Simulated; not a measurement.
W+, 73 electrons, occupied as [Xe] 4f14 5d4 6s1. Calculated with a radial shooting solver on a logarithmic mesh with Libxc functionals: Dirac Kohn-Sham, PW91, spin-unpolarised, spherical densities, finite nucleus; open shells are shared between the two j in proportion to 2j + 1; Fermi nuclear charge, rms radius 5.3658 fm.

Unscreened Slater integrals over Kohn-Sham orbitals (eV). Large and small components are both included. Empty in this configuration: 6p1/2.

integral,value
"F0(5d5/2,5d5/2)",12.407
"F2(5d5/2,5d5/2)",6.2638
"F4(5d5/2,5d5/2)",4.0711
"F0(5d5/2,6s1/2)",9.5145
"G2(5d5/2,6s1/2)",2.9132
"F0(5d5/2,5d3/2)",12.633
"F2(5d5/2,5d3/2)",6.3798
"G2(5d5/2,5d3/2)",6.3736
"G4(5d5/2,5d3/2)",4.1459
"F0(5d5/2,4f7/2)",16.367
"F2(5d5/2,4f7/2)",3.5099
"F4(5d5/2,4f7/2)",1.6110
"G1(5d5/2,4f7/2)",1.3326
"G3(5d5/2,4f7/2)",1.1452
"G5(5d5/2,4f7/2)",0.88804
"F0(5d5/2,6p1/2)",7.9663
"G3(5d5/2,6p1/2)",1.4429
"F0(6s1/2,6s1/2)",8.2893
"F0(6s1/2,5d3/2)",9.6008
"G2(6s1/2,5d3/2)",2.7455
"F0(6s1/2,4f7/2)",10.880
"G3(6s1/2,4f7/2)",0.32207
"F0(6s1/2,6p1/2)",7.2753
"G1(6s1/2,6p1/2)",4.6517
"F0(5d3/2,5d3/2)",12.872
"F2(5d3/2,5d3/2)",6.5132
"F0(5d3/2,4f7/2)",16.915
"F2(5d3/2,4f7/2)",3.7677
"G3(5d3/2,4f7/2)",1.2621
"G5(5d3/2,4f7/2)",0.97586
"F0(5d3/2,6p1/2)",8.0149
"G1(5d3/2,6p1/2)",1.8429
"F0(4f7/2,4f7/2)",41.046
"F2(4f7/2,4f7/2)",19.790
"F4(4f7/2,4f7/2)",12.475
"F6(4f7/2,4f7/2)",8.9916
"F0(4f7/2,6p1/2)",8.7535
"G4(4f7/2,6p1/2)",0.19141
"F0(6p1/2,6p1/2)",6.6004

Time and hardware: the calculation behind this took 0.26 s (wall time) on one thread of Arm Neoverse N1. The host was shared, so the time is rough.
